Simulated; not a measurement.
Gas-phase electronic energies from the program, PBE0-D4/def2-TZVP geometries. CCSD(T)/CBS is the MP2 limit (def2-TZVPP, def2-QZVPP) plus CCSD(T) − MP2 in def2-TZVPP, frozen cores. DFT in def2-TZVPP. B3LYP here is the variant with VWN-RPA as its local correlation; programs differ in this. def2 core potentials past Kr. For Mg, Sn outer-core shells are correlated without core-valence functions, which leaves a few kJ/mol of doubt a bond. Each species was taken in one conformer, which may not be the lowest.

Reaction (substitution at a C–S bond): `C[S][Mg][S]C` + `[OH][SnH]([OH])[Cl]` → `C[O][SnH]([OH])[Cl]` + `C[S][Mg][SH]`

(1) Is it downhill or uphill in electronic energy at CCSD(T)/CBS, and by how much? (Estimate.)

(2) What do these levels give: r2SCAN-D4, PBE0-D4, ωB97X-V, r2SCAN, B3LYP, SCS-MP2/def2-QZVPP? (Estimate.)

Largest T1 diagnostic among the species: 0.013.

Results:

(1) The program gave: Uphill: ΔE = +27.2 kJ/mol.

(2) Computed: r2SCAN-D4 25.6, PBE0-D4 27.8, ωB97X-V 23.1, r2SCAN 26.0, B3LYP 24.3, SCS-MP2/def2-QZVPP 28.1 kJ/mol.

In def2-TZVPP, CCSD(T) changes the Hartree–Fock value by +5.7 kJ/mol (the triples alone add +1.0 kJ/mol) and MP2 changes it by +11.8 kJ/mol.

Wall-clock times of runs on species here (7 to 11 atoms): PBE0-D4/def2-TZVPP single point (4 runs), 2.8 to 7.5 s each; PBE0-D4/def2-TZVP vibrational analysis (2 runs), 94 s to 1.8 min each. They ran on 2 to 4 threads of AMD EPYC 7R13 or Intel Xeon 6975P-C (where recorded). Some hosts were shared, and the program was a development build.
